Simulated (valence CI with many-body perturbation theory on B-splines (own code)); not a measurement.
## Level structure of Es L

Computed by configuration interaction combined with many-body perturbation theory (CI+MBPT): four valence electrons over a frozen Dirac-Fock core [Kr] 4d10, a basis of 7 s, 7 p, 7 d, 7 f, 4 g, 2 h functions for each j, with the one-electron correlation potential Σ1, the two-electron term Σ2, the three-electron term Σ3, Breit, model QED; selected CI, second order for the rest, scaled by the run's own slope (own B-spline code, finite nucleus).

The last digits are not significant, and no measured levels were compared; by estimate large intervals hold to a few tenths of a per cent, small ones and those within an open d or f shell to about a per cent. The list stops below the first excitations out of the core.

Levels 46 to 90 of 107, with energies above the lowest level, (4f5/2^4) J=4. "Leading %" is the weight of the configuration and term that name the level; weights of strongly mixed levels are sums over their largest components and can fall short. In the jj column 3d3/2^4 stands for four electrons in 3d with j = 3/2.

```tsv
No.	Configuration	Term	J	E (eV)	Leading %	g	Second component	Leading jj
46	4f4	3H	5	56.544	37	1.097	16 % 4f4 3G	4f5/2^2 4f7/2^2 (84 %)
47	4f4	5D	2	57.075	43	1.175	23 % 4f4 3F	4f5/2^2 4f7/2^2 (90 %)
48	4f4	3G	4	57.136	53	1.006	21 % 4f4 3H	4f5/2^2 4f7/2^2 (94 %)
49	4f4	3G	3	57.280	45	0.969	28 % 4f4 3F	4f5/2^2 4f7/2^2 (90 %)
50	4f4	5D	3	57.775	35	1.170	32 % 4f4 3F	4f5/2^2 4f7/2^2 (88 %)
51	4f4	1L	8	58.545	51	1.047	45 % 4f4 3K	4f5/2^2 4f7/2^2 (98 %)
52	4f4	5D	0	59.179	56		26 % 4f4 1S	4f5/2^2 4f7/2^2 (94 %)
53	4f4	3K	7	59.713	59	1.060	37 % 4f4 3I	4f5/2^2 4f7/2^2 (95 %)
54	4f4	3H	5	62.441	44	1.035	24 % 4f4 3G	4f5/2^2 4f7/2^2 (85 %)
55	4f4	3K	7	62.559	49	1.054	34 % 4f4 5I	4f5/2 4f7/2^3 (92 %)
56	4f4	3F	3	62.599	33	1.049	26 % 4f4 3G	4f5/2^2 4f7/2^2 (88 %)
57	4f4	1I	6	62.896	43	1.035	31 % 4f4 3I	4f5/2^2 4f7/2^2 (91 %)
58	4f4	3G	4	63.583	32	1.043	25 % 4f4 3F	4f5/2^2 4f7/2^2 (88 %)
59	4f4	5I	8	64.306	45	1.087	24 % 4f4 1L	4f5/2 4f7/2^3 (90 %)
60	4f4	3P	2	64.475	38	1.144	26 % 4f4 3D	4f5/2^2 4f7/2^2 (85 %)
61	4f4	3P	1	65.435	51	1.131	34 % 4f4 3D	4f5/2^2 4f7/2^2 (86 %)
62	4f4	3G	4	67.286	41	1.023	22 % 4f4 3H	4f5/2 4f7/2^3 (58 %)
63	4f4	3F	2	68.444	40	1.163	28 % 4f4 3P	4f5/2 4f7/2^3 (70 %)
64	4f4	3L	9	69.010	72	1.076	28 % 4f4 3M	4f5/2 4f7/2^3 (100 %)
65	4f4	3H	6	69.155	54	1.132	22 % 4f4 3I	4f5/2 4f7/2^3 (76 %)
66	4f4	3I	5	69.520	26	1.092	21 % 4f4 5F	4f5/2 4f7/2^3 (93 %)
67	4f4	3D	1	69.585	56	0.734	28 % 4f4 3P	4f5/2 4f7/2^3 (95 %)
68	4f4	3F	3	69.919	41	1.183	36 % 4f4 3D	4f5/2 4f7/2^3 (96 %)
69	4f4	3H	4	70.450	34	1.042	18 % 4f4 3F	4f5/2 4f7/2^3 (57 %)
70	4f4	3F	2	72.475	43	1.081	34 % 4f4 3P	4f5/2^2 4f7/2^2 (56 %)
71	4f4	3I	7	72.775	50	1.058	39 % 4f4 1K	4f5/2 4f7/2^3 (98 %)
72	4f4	3H	6	73.413	66	1.123	20 % 4f4 1I	4f5/2^2 4f7/2^2 (55 %)
73	4f4	3M	10	73.564	52	1.045	48 % 4f4 1N	4f5/2 4f7/2^3 (96 %)
74	4f4	3F	4	74.344	23	1.133	22 % 4f4 5D	4f5/2 4f7/2^3 (52 %)
75	4f4	1G	4	74.585	49	1.053	31 % 4f4 3F	4f5/2 4f7/2^3 (84 %)
76	4f4	3H	5	75.795	36	1.112	26 % 4f4 3G	4f5/2 4f7/2^3 (87 %)
77	4f4	3G	3	75.878	47	0.920	34 % 4f4 3F	4f5/2 4f7/2^3 (90 %)
78	4f4	3H	6	76.187	31	1.051	28 % 4f4 1I	4f5/2 4f7/2^3 (94 %)
79	4f4	1D	2	76.639	54	0.967	23 % 4f4 3D	4f5/2 4f7/2^3 (84 %)
80	4f4	3G	5	76.804	52	1.093	30 % 4f4 3H	4f5/2 4f7/2^3 (88 %)
81	4f4	1I	6	77.688	41	1.069	30 % 4f4 3H	4f5/2 4f7/2^3 (70 %)
82	4f4	3F	3	78.725	39	1.137	23 % 4f4 5D	4f5/2 4f7/2^3 (93 %)
83	4f4	1G	4	78.794	36	1.058	27 % 4f4 3F	4f5/2 4f7/2^3 (68 %)
84	4f4	3K	8	79.738	49	1.054	46 % 4f4 1L	4f5/2 4f7/2^3 (97 %)
85	4f4	3I	7	81.547	59	1.082	29 % 4f4 3K	4f5/2 4f7/2^3 (98 %)
86	4f4	3P	2	83.814	42	1.214	25 % 4f4 1D	4f5/2^2 4f7/2^2 (52 %)
87	4f4	3H	4	84.158	57	0.974	32 % 4f4 3F	4f5/2 4f7/2^3 (66 %)
88	4f4	3D	1	85.334	54	0.954	30 % 4f4 3P	4f5/2 4f7/2^3 (92 %)
89	4f4	3G	5	85.533	46	1.079	25 % 4f4 3H	4f5/2 4f7/2^3 (88 %)
90	4f4	1F	3	85.565	54	1.058	25 % 4f4 3D	4f5/2 4f7/2^3 (94 %)
```

Where two levels of one J and parity lie close, their mixing, g and order are uncertain.

Cost: the calculation behind this took 2.5 min (wall time) on one thread of Intel Xeon at 2.3 GHz. The host was shared with other jobs.
